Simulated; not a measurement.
Reaction (stannylene formation by 1,1-elimination): `C[O][SnH]([OH])[Br]` → `C[O][Sn][Br]` + H₂O

Program: an electronic-structure code. Geometries: PBE0-D4/def2-TZVP. ΔE: electronic, gas phase. CBS: MP2 limit from def2 TZ/QZ plus the TZ coupled-cluster correction, frozen cores. This one scheme is used for every species. DFT in def2-TZVPP. B3LYP here is the variant with VWN-RPA as its local correlation; programs differ in this. Elements past krypton have def2 core potentials. For Br, Sn outer-core shells are correlated without core-valence functions, which leaves a few kJ/mol of doubt a bond. Scalar relativity is left out up to krypton. Each species was taken in one conformer, which may not be the lowest.

```csv
level,ΔE (kJ/mol),difference from CCSD(T)/CBS
PBE-D4,-44.4,-20.8
r2SCAN-D4,-24.4,-0.8
PBE0-D4,-30.2,-6.6
B3LYP-D4,-49.6,-26.0
ωB97X-V,-12.2,11.4
ωB97M-V,-25.1,-1.5
B2PLYP,-42.6,-19.0
PBE,-49.5,-25.9
r2SCAN,-26.0,-2.4
PBE0,-34.7,-11.1
B3LYP,-57.5,-33.9
HF/def2-TZVPP,-23.8,-0.2
MP2/def2-TZVPP,-27.4,-3.8
SCS-MP2/def2-TZVPP,-28.4,-4.8
CCSD/def2-TZVPP,-22.5,1.1
CCSD(T)/def2-TZVPP,-20.5,3.1
HF/def2-QZVPP,-22.7,0.9
MP2/def2-QZVPP,-28.9,-5.3
SCS-MP2/def2-QZVPP,-28.6,-5.0
HF/CBS(def2),-22.6,1.0
MP2/CBS(def2),-30.5,-6.9
CCSD/CBS(def2),-25.6,-2.0
CCSD(T)/CBS,-23.6,0
```

Largest T1 diagnostic among the species: 0.015.

From PBE to PBE0 (25 % exact exchange), in def2-TZVPP and without D4, ΔE moves by +14.8 kJ/mol. The D4 term adds +7.9 kJ/mol with B3LYP and +4.5 kJ/mol with PBE0; it sums over pairs of atoms, weighted by their polarisabilities, and B3LYP, whose exchange is more repulsive, gets the larger term.

CCSD(T)/CBS has its own doubt, a few kJ/mol and more with outer-core shells, so smaller differences from it don't rank the levels.

Wall times of runs on species here (3 to 10 atoms): PBE-D4/def2-TZVPP single point (3 runs), 0.25 to 5 s each; B3LYP-D4/def2-TZVPP single point (3 runs), 0.25 to 12 s each; wB97M-V/def2-TZVPP single point (3 runs), 0.55 to 23 s each; PBE0-D4/def2-TZVP vibrational analysis (2 runs), 0.8 to 42 s each. They ran on 2 to 4 threads of AMD EPYC 7R13 or AMD EPYC 9R45 (where recorded). Some hosts were shared, and the program was a development build.
